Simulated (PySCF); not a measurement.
**(H2Ga-mu-NHMe)2**

Geometry (Å), atoms numbered from 1 in this order:
```xyz
18

Ga    0.922    0.932    0.964
H     0.810    1.631    2.340
H     2.174    1.018    0.059
N    -0.726    1.296   -0.156
C    -0.478    1.418   -1.604
Ga   -1.481   -0.492    0.440
H    -1.831   -1.334   -0.809
H    -2.454   -0.287    1.626
N     0.358   -1.011    1.107
C     1.065   -1.875    0.146
H    -1.301    2.084    0.144
H    -0.322    2.461   -1.896
H    -1.310    1.003   -2.188
H     0.429    0.857   -1.857
H     0.416   -1.438    2.032
H     0.966   -1.435   -0.851
H     0.631   -2.881    0.118
H     2.134   -1.949    0.384
```

Theory: PySCF, GIAO revPBE/def2-SVP magnetisability, rotational g tensor and spin-rotation constants, non-relativistic, gas phase. Geometry: GFN2-xTB.

The calculation is non-relativistic, which matters for the atoms heavier than Zn.

Problem. Give the nuclear spin-rotation constants along the inertial axes (H = +C I·J) beside the isotropic shieldings.

Solution. Rotational constants 1.8426, 1.3305, 1.0204 GHz. A star marks the isotopologue with that one atom substituted, in its own axes.
| atom | isotope | Caa (kHz) | Cbb (kHz) | Ccc (kHz) | mean (kHz) | σ (ppm) |
| --- | --- | --- | --- | --- | --- | --- |
| Ga1 | 69Ga | 3.121 | 2.235 | 1.488 | 2.281 | 1536.9 |
| H2 | 1H | -0.111 | -0.101 | 0.020 | -0.064 | 26.6 |
| H3 | 1H | -0.060 | -0.108 | -0.010 | -0.059 | 27.0 |
| N4 | 14N | 0.074 | 0.046 | 0.045 | 0.055 | 234.7 |
| Ga6 | 69Ga | 3.123 | 2.221 | 1.500 | 2.282 | 1536.2 |
| H7 | 1H | -0.058 | -0.106 | -0.013 | -0.059 | 27.1 |
| H8 | 1H | -0.112 | -0.102 | 0.021 | -0.065 | 26.7 |
| N9 | 14N | 0.075 | 0.045 | 0.048 | 0.056 | 232.4 |
| H11 | 1H | -0.218 | -0.069 | -0.062 | -0.116 | 30.8 |
| H12 | 1H | -0.112 | 0.004 | -0.117 | -0.075 | 28.9 |
| H13 | 1H | 0.041 | -0.122 | -0.098 | -0.059 | 28.6 |
| H14 | 1H | -0.169 | -0.054 | -0.036 | -0.086 | 28.6 |
| H15 | 1H | -0.222 | -0.052 | -0.075 | -0.116 | 31.0 |
| H16 | 1H | -0.216 | -0.016 | -0.042 | -0.091 | 28.8 |
| H17 | 1H | -0.018 | -0.068 | -0.112 | -0.066 | 28.8 |
| H18 | 1H | -0.008 | -0.077 | -0.109 | -0.065 | 28.8 |
| C5 | 13C* | 0.330 | 0.240 | 0.144 | 0.238 | 150.1 |

For the geometry as given, no vibrational averaging.

Timing: the PySCF run behind this (18 atoms in its input) needed 49 s on one thread of Arm Neoverse V1, with a peak memory of 0.66 GiB. The host was shared, so the time is rough.
